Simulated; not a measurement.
A set of 12 reactions (redistribution), with CCSD(T)/CBS values in kJ/mol:

```csv
reaction,ΔE
`COB(C)F` + `C#[C][Ga]([Cl])[Cl]` → `C#CB(C)F` + `C[O][Ga]([Cl])[Cl]`,79.5
`CB(N)N` + `O[Si]O[SiH3]` → `NB(N)O[SiH3]` + `C[Si]O`,63.2
`C[Si]N(C)C` + `O[SiH2]O` → `C[SiH]` + `CN(C)[SiH](O)O`,59.0
`COB(C)F` + `BCBN` → `BB(C)OC` + `NBCF`,282.8
`B[SiH](F)Cl` + `[SiH3][GaH][Cl]` → `B[SiH2]Cl` + `[F][Ga]([SiH3])[Cl]`,42.6
`[BH2][GeH2][CH3]` + `[CH3][Al]([SiH3])[Cl]` → `[BH2][GeH2][SiH3]` + `[CH3][Al]([CH3])[Cl]`,-38.1
`CBP` + `CO[Si](C)(N)F` → `C[Si](N)(F)P` + `CBOC`,-27.7
`F[BH][SnH2][SiH3]` + `OC[SiH2]O` → `O[SiH2][SnH2][SiH3]` + `OCBF`,-55.0
`F[BH][SnH2][SiH3]` + `BC(C)C` → `CC(C)[SiH3]` + `[BH2][SnH2][BH]F`,46.2
`BOC[SiH2]Cl` + `O=C=NBF` → `BOC[SiH3]` + `O=C=NB(F)Cl`,22.6
`C[Si@@H](O)[Si@H](O)Cl` + `CO[SiH](O)Cl` → `CO[Si@H](Cl)[Si@H](O)Cl` + `C[SiH](O)O`,-5.3
`CB(N)N` + `B[NH][AlH][Cl]` → `BNB(C)N` + `[NH2][AlH][Cl]`,-11.4
```

Gas-phase electronic energies from the program, PBE0-D4/def2-TZVP geometries. CBS: MP2 limit from def2 TZ/QZ plus the TZ coupled-cluster correction, frozen cores. This one scheme is used for every species. Functionals use def2-TZVPP. B3LYP here is the variant with VWN-RPA as its local correlation; programs differ in this. Elements past krypton have def2 core potentials. For Ga, Ge, Sn outer-core shells are correlated without core-valence functions, which leaves a few kJ/mol of doubt a bond. Scalar relativity is left out up to krypton. Each species was taken in one conformer, which may not be the lowest. Close contacts that the SMILES don't draw, and that count in the energies: H···Al 1.99 Å in `B[NH][AlH][Cl]`.

Problem. Give the mean, mean absolute and largest difference (level minus CCSD(T)/CBS, kJ/mol) for: r2SCAN-D4, B3LYP-D4, ωB97X-V, ωB97M-V, B2PLYP, r2SCAN, PBE0, B3LYP, SCS-MP2/def2-TZVPP, CCSD/def2-TZVPP, MP2/def2-QZVPP, SCS-MP2/def2-QZVPP, MP2/CBS(def2), CCSD/CBS(def2). (Estimate.)

Solution. The calculation gave: 
```csv
level,mean,mean absolute,largest
r2SCAN-D4,-0.9,3.3,-6.5
B3LYP-D4,-2.5,3.2,-9.3
ωB97X-V,-1.6,2.6,-10.0
ωB97M-V,-0.7,1.8,-5.2
B2PLYP,-0.9,2.4,-4.4
r2SCAN,-0.7,3.3,-6.5
PBE0,-1.2,3.9,8.8
B3LYP,-2.1,3.6,-10.2
SCS-MP2/def2-TZVPP,0.2,2.7,-4.6
CCSD/def2-TZVPP,-0.6,2.6,-6.5
MP2/def2-QZVPP,1.7,2.8,14.0
SCS-MP2/def2-QZVPP,0.6,2.2,4.2
MP2/CBS(def2),1.8,3.1,13.7
CCSD/CBS(def2),-0.1,1.5,-5.0
```

The largest T1 diagnostic in the set is 0.016, for `O=C=NBF` (customary mark 0.02).

CCSD(T)/CBS is a level of theory with its own doubt, and the functionals carry their triple-zeta basis error, so these figures describe this set and don't rank the functionals.

Wall times of runs on species here (6 to 15 atoms): PBE0-D4/def2-TZVPP single point (45 runs), 0.9 to 7 s each on 2 to 4 threads, plus one NVIDIA H100 GPU for 4 of the runs; wB97X-V/def2-TZVPP single point (45 runs), 2.6 to 15 s each on 2 to 4 threads, plus one NVIDIA H100 GPU for 4 of the runs; MP2/def2-QZVPP single point (39 runs), 3.5 to 57 s each on 2 to 4 threads, plus one NVIDIA H100 GPU for 5 of the runs; PBE0-D4/def2-TZVP vibrational analysis (35 runs), 23 s to 5.3 min each on 2 to 4 threads. They ran on various AMD EPYC, Arm Neoverse and Intel Xeon processors (where recorded). Some hosts and some GPUs were shared, so the times are rough. The program was a development build.
